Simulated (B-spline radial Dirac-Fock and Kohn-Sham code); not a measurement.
These are calculated numbers from a radial atomic solver; the model is relaxed Dirac-Fock hole states (ΔSCF) with Breit and QED corrections and a finite nucleus. The model has no electron correlation.

**Question.** An atom or ion in its tabulated ground configuration has these computed binding energies (the last is its least bound level). Which is it?

```
level  binding energy (eV)
   2s               5650.9
2p3/2               5014.8
3p1/2               1370.8
3p3/2               1312.9
   4s                576.6
4p1/2                518.5
4p3/2                504.5
```

**Answer.** I¹⁷⁺: Z = 53 with 36 electrons, [Ar] 3d10 4s2 4p6.

**Question.** An atom or ion in its tabulated ground configuration has these computed binding energies (the last is its least bound level). Which is it?

```
level  binding energy (eV)
   L3              19265.2
   M3               5142.4
   N1               1983.7
   N3               1504.5
   N6                779.4
   O1                671.4
 O6,7                261.4
```

**Answer.** Cm¹⁵⁺: Z = 96 with 81 electrons, [Xe] 4f14 5d10 5f1 6s2.

**Question.** Identify the element and charge state from the binding energies below (tabulated ground configuration; the least bound level is included).

| level | binding energy (eV) |
| --- | --- |
| K | 137070.3 |
| L1 | 32843.6 |
| L2 | 32072.5 |
| L3 | 27253.1 |
| M1 | 13355.4 |

**Answer.** Cm⁸⁴⁺: Z = 96 with 12 electrons, [Ne] 3s2. The hydrogen-like estimate √(E/Ry) = 100.4 for the K level lies 4.4 above Z (screening lowers it, relativity raises it); the outermost level, at 13355.4 eV, points to the charge.

**Question.** An atom or ion in its tabulated ground configuration has these computed binding energies (the last is its least bound level). Which is it?

```csv
level,binding energy (eV)
K,127164.9
M1,8292.4
M4,6253.6
N1,3567.4
N3,3065.1
N4,2787.0
"N6,7",2400.6
```

**Answer.** Am⁴⁷⁺: Z = 95 with 48 electrons, [Kr] 4d10 4f2. The hydrogen-like estimate √(E/Ry) = 96.7 for the K level lies 1.7 above Z (screening lowers it, relativity raises it); the outermost level, at 2400.6 eV, points to the charge.
